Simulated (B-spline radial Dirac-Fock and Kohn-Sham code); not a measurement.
**Compton profile of Lr**

System: the free lawrencium atom, configuration [Rn] 5f13 6d1 7s2 7p1 (an excited configuration).

Calculated with a radial atomic solver, using the impulse approximation on Dirac-Fock densities. pz is in atomic units of momentum; subshell profiles are per electron, for a selection of subshells; open shells are spread over both j values by their weights.

| pz | J total | J 3d3/2 | J 6p3/2 | J 7p3/2 |
| --- | --- | --- | --- | --- |
| 0 | 13.80 | 0.0210 | 0.367 | 1.37 |
| 0.1 | 13.52 | 0.0210 | 0.367 | 1.35 |
| 0.2 | 12.73 | 0.0210 | 0.366 | 1.17 |
| 0.3 | 11.66 | 0.0210 | 0.364 | 0.809 |
| 0.4 | 10.67 | 0.0210 | 0.359 | 0.448 |
| 0.5 | 9.942 | 0.0210 | 0.350 | 0.210 |
| 0.6 | 9.451 | 0.0210 | 0.336 | 0.0891 |
| 0.8 | 8.808 | 0.0210 | 0.292 | 0.0229 |
| 1 | 8.246 | 0.0210 | 0.236 | 0.0188 |
| 1.2 | 7.674 | 0.0210 | 0.176 | 0.0175 |
| 1.4 | 7.141 | 0.0210 | 0.122 | 0.0135 |
| 1.6 | 6.684 | 0.0210 | 0.0804 | 0.00908 |
| 1.8 | 6.307 | 0.0210 | 0.0512 | 0.00557 |
| 2 | 5.994 | 0.0210 | 0.0331 | 0.00326 |
| 2.5 | 5.354 | 0.0210 | 0.0174 | 0.00110 |
| 3 | 4.750 | 0.0210 | 0.0165 | 0.000904 |
| 4 | 3.574 | 0.0210 | 0.0117 | 0.000685 |
| 5 | 2.707 | 0.0210 | 0.00482 | 0.000285 |
| 7 | 1.870 | 0.0209 | 0.00174 | 9.26e-05 |
| 10 | 1.249 | 0.0202 | 0.000984 | 5.37e-05 |
| 15 | 0.6456 | 0.0172 | 0.000196 | 1.04e-05 |
| 20 | 0.3741 | 0.0124 | 0.000149 | 7.98e-06 |
| 30 | 0.1545 | 0.00465 | 1.99e-05 | 1.06e-06 |
| 40 | 0.07622 | 0.00147 | 1.37e-05 | < 1e-6 |
| 60 | 0.02568 | 0.000162 | 6.51e-06 | < 1e-6 |
| 100 | 0.006498 | 5.15e-06 | < 1e-6 | < 1e-6 |

J(0) = 13.80. The 7s1/2 subshell gives the largest part, 21 %.

Mean momentum ⟨p⟩ by subshell (a.u.): 1s1/2 142, 2s1/2 50.0, 2p1/2 64.2, 2p3/2 47.3, 3s1/2 24.1, 3p1/2 28.6, 3p3/2 23.6, 3d3/2 28.3, 3d5/2 27.0, 4s1/2 13.0, 4p1/2 14.7, 4p3/2 12.6, 4d3/2 14.3, 4d5/2 13.7, 4f5/2 15.2, 4f7/2 15.0, 5s1/2 6.79, 5p1/2 7.34, 5p3/2 6.35, 5d3/2 6.57, 5d5/2 6.29, 5f5/2 5.47, 5f7/2 5.31, 6s1/2 2.91, 6p1/2 2.97, 6p3/2 2.35, 6d3/2 1.67, 6d5/2 1.56, 7s1/2 0.779, 7p1/2 0.662, 7p3/2 0.541.
